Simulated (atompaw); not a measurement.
Plane-wave convergence, PAW (atompaw) potential for Cu

```
Element                 : copper
Generator               : atompaw 4.2.0.5
Type                    : PAW
Functional              : LDA (PW92)
Relativity              : scalar-relativistic
Frozen core             : [Ar]
Valence charge          : 11
Reference configuration : 3d10 4s1 4p0
Partial waves           : 4s (bound): rc 2.45 bohr; 4s channel at 2.1 Ry: rc 3.00 bohr; 4p (bound, empty): rc 3.00 bohr; 4p channel at 0.75 Ry: rc 3.00 bohr; 3d (bound): rc 0.90 bohr; 3d channel at 2.9 Ry: rc 0.90 bohr; 4f channel at 0.4 Ry: rc 3.00 bohr
Local potential         : vpsmatchnc scheme with l = 4 at 1 Ry, radius 2.85 bohr
Core correction         : smooth core density matched at 2.70 bohr
Augmentation charge     : besselshape compensation charge, radius 2.65 bohr; PAW radius 3.00 bohr; waves and projectors: custom polynom vanderbiltortho
```

The pseudo-atom Hamiltonian at the reference potential is diagonalised in spherical Bessel functions j_l(qr) that vanish at 20 bohr, with q² up to the cutoff. All-electron valence levels (Ry): 4s -0.3571, 4p -0.0575, 3d -0.3913.

Task: How do the lowest levels (Ry) of each channel move with the cutoff, and are there ghosts?

Result:

| cutoff (Ry) | s #1 | s #2 | p #1 | p #2 | d #1 | d #2 | f #1 | Σ f·Δε (mRy) |
| --- | --- | --- | --- | --- | --- | --- | --- | --- |
| 8 | -0.3569 | 0.0113 | -0.0574 | 0.0548 | 0.0655 | 0.1536 | 0.1135 | 4568.4 |
| 15 | -0.3571 | 0.0112 | -0.0574 | 0.0548 | 0.0654 | 0.1529 | 0.1135 | 4567.2 |
| 25 | -0.3571 | 0.0112 | -0.0574 | 0.0548 | 0.0653 | 0.1518 | 0.1135 | 4565.7 |
| 35 | -0.3571 | 0.0112 | -0.0574 | 0.0548 | 0.0649 | 0.1493 | 0.1135 | 4562.7 |
| 50 | -0.3571 | 0.0112 | -0.0574 | 0.0548 | 0.0594 | 0.1050 | 0.1135 | 4507.1 |
| 70 | -0.3571 | 0.0112 | -0.0574 | 0.0548 | -0.2278 | 0.0671 | 0.1135 | 1635.2 |
| 100 | -0.3571 | 0.0112 | -0.0574 | 0.0548 | -0.3791 | 0.0667 | 0.1135 | 122.5 |
| 140 | -0.3571 | 0.0112 | -0.0574 | 0.0548 | -0.3880 | 0.0666 | 0.1135 | 33.5 |
| 180 | -0.3571 | 0.0112 | -0.0574 | 0.0548 | -0.3902 | 0.0666 | 0.1135 | 11.2 |
| 260 | -0.3571 | 0.0112 | -0.0574 | 0.0548 | -0.3911 | 0.0666 | 0.1135 | 1.7 |
| 400 | -0.3571 | 0.0112 | -0.0574 | 0.0548 | -0.3913 | 0.0666 | 0.1135 | 0.0 |

Result: no extra level below or beside the all-electron valence levels (s, p, d, f tested); 10 mRy is reached at 200 Ry and 1 mRy at 300 Ry.

Run time: the atompaw run behind this needed 4.7 s on one thread (processor not recorded).
